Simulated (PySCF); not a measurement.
# Telling isomers of C7H12Si apart by NMR

A single conformation, no relativistic terms, no solvent model, equivalent nuclei averaged. GIAO PBE0/pcSseg-1 shieldings; GFN2-xTB geometry; PySCF 2.14.0 with density-fitted response routines.

Scale: 1H, 13C against TMS (reference shieldings calculated alike). Where no couplings were computed, multiplicities follow the n + 1 count of equivalent neighbours, and m marks all less simple cases (inequivalent or close neighbours, rings, F or P nearby). Shifts are as computed. Against solution values, carbons near 30 ppm lie about +3 ppm off and those near 130 ppm about +5 ppm. Of 1211 compounds with measured shifts, 218 miss one by over three times the rms of a fit or turn the order of signals round; such compounds aren't used in these exercises.

(1) Tabulate the signals of `[SiH3]CC1=CCCC=C1`, `CC(C)C1=C[SiH2]C=C1` and their relative energies.

(2) What is the quickest way to tell [SiH3]CC1=CCCC=C1 from CC(C)C1=C[SiH2]C=C1?

## Answers

(1) 
| SMILES | carbon types | δC | δH | E rel. (kcal/mol) |
| --- | --- | --- | --- | --- |
| [SiH3]CC1=CCCC=C1 | 1×C 3×CH 3×CH2 | 141.2, 135.3, 134.9, 125.5, 26.4, 26.0, 21.6 | 6.14 (m, 1H), 6.07 (m, 1H), 5.70 (t, 1H), 3.84 (t, 3H), 2.22 (m, 2H), 2.19 (m, 2H), 1.77 (q, 2H) | 0.4 |
| CC(C)C1=C[SiH2]C=C1 | 1×C 4×CH 2×CH3 | 177.4, 154.4, 136.7, 124.0, 40.9, 23.5 | 7.40 (d, 1H), 6.33 (m, 1H), 5.72 (t, 1H), 4.61 (m, 2H), 2.76 (sept, 1H), 1.16 (d, 6H) | 0.0 |

Energies are electronic energies at PBE0/pcSseg-1 on these geometries, without zero-point or thermal terms, each for the one conformer computed, which needn't be the lowest.

(2) Count the carbon signals: 7 against 6. The first has an allylic sp3 CH2 at 26.4 ppm, the second an allylic sp3 CH at 40.9 ppm. Their most deshielded carbons lie at 141.2 and 177.4 ppm. In the proton spectra the most deshielded non-exchanging signals are 6.14 (m, 1H) and 7.40 (d, 1H).

Timing: of two timed runs behind this (PBE0/pcSseg-1 NMR shielding; inputs of 20 atoms), the shorter needed 31 s of wall time and the longer 37 s, on one thread (processor not recorded).
